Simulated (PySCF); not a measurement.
Intended: C₂H₇BFN (SMILES CN(C)BF), singlet, at a GFN2-xTB geometry, PBE/6-31G, TDA run with PySCF.

PySCF was given this input:
```python
from pyscf import gto, scf, dft, tdscf

mol = gto.M(
    atom='''
B     0.35289219   -0.92109293    0.53448699
H     0.28675516   -1.33363356    1.62801690
F     0.99046068   -1.66452632   -0.37802504
N    -0.19216122    0.28829975    0.14400111
C    -0.11210802    0.80124372   -1.20736395
C    -0.90147280    1.17619112    1.03516186
H    -1.11524947    0.94686308   -1.61902885
H     0.40915287    1.76307505   -1.21891173
H     0.42922823    0.09647472   -1.83211443
H    -0.40242326    2.14899775    1.08178065
H    -1.92525051    1.33362914    0.68207695
H    -0.93420668    0.74808810    2.03317569
''',
    basis='6-31g',
    verbose=4,
)

mf = dft.RKS(mol)
mf.xc = 'pbe'
mf.max_cycle = 2
mf.kernel()
td = mf.TDA()
td.nstates = 5
td.kernel()
td.analyze()
```

It wrote (shortened):

```

WARN: Ground state SCF is not converged

Excitation energies (eV)
[6.27170007 6.4490159  6.78578465 7.2627969  7.51266993]

** Singlet excitation energies and oscillator strengths **
Excited State   1:      6.27170 eV    197.69 nm  f=0.0292
      20 -> 22       -0.70423
Excited State   2:      6.44902 eV    192.25 nm  f=0.0032
      19 -> 21       -0.70449
Excited State   3:      6.78578 eV    182.71 nm  f=0.0341
      19 -> 22        0.64019
      20 -> 21       -0.28794
Excited State   4:      7.26280 eV    170.71 nm  f=0.2934
      19 -> 22       -0.28880
      19 -> 24       -0.16247
      20 -> 21       -0.55105
      20 -> 25       -0.20618
Excited State   5:      7.51267 eV    165.03 nm  f=0.0037
      20 -> 23        0.70195

** Transition electric dipole moments (AU) **
state          X           Y           Z        Dip. S.      Osc.
  1        -0.3744     -0.2004     -0.0983      0.1900      0.0292
  2        -0.1224     -0.0655     -0.0321      0.0203      0.0032
  3        -0.1998      0.4018     -0.0586      0.2048      0.0341
  4        -0.5450      1.1370     -0.2430      1.6489      0.2934
  5        -0.1210     -0.0648     -0.0318      0.0198      0.0037

** Transition velocity dipole moments (imaginary part, AU) **
state          X           Y           Z        Dip. S.      Osc.
  1        -0.0411     -0.0220     -0.0108      0.0023      0.0066
  2        -0.0243     -0.0130     -0.0064      0.0008      0.0023
  3        -0.0089      0.0264     -0.0200      0.0012      0.0031
  4        -0.0381      0.1107     -0.0804      0.0202      0.0504
  5        -0.0501     -0.0268     -0.0132      0.0034      0.0082

** Transition magnetic dipole moments (imaginary part, AU) **
state          X           Y           Z
  1         0.1995     -0.1096     -0.5365
  2        -0.3912      0.5039      0.4625
  3         0.2089      0.1119      0.0549
  4         0.0471      0.0252      0.0124
  5         0.1737     -0.3458      0.0438
```

Question: Why isn't this the intended calculation, and what should change?

Answer: The response ran on an unconverged SCF. The run doesn't converge: `WARN: Ground state SCF is not converged`. Mend: converge the SCF first.
```diff
 mf.xc = 'pbe'
-mf.max_cycle = 2
 mf.kernel()
```
The mended run converges to -259.57197 Eh.
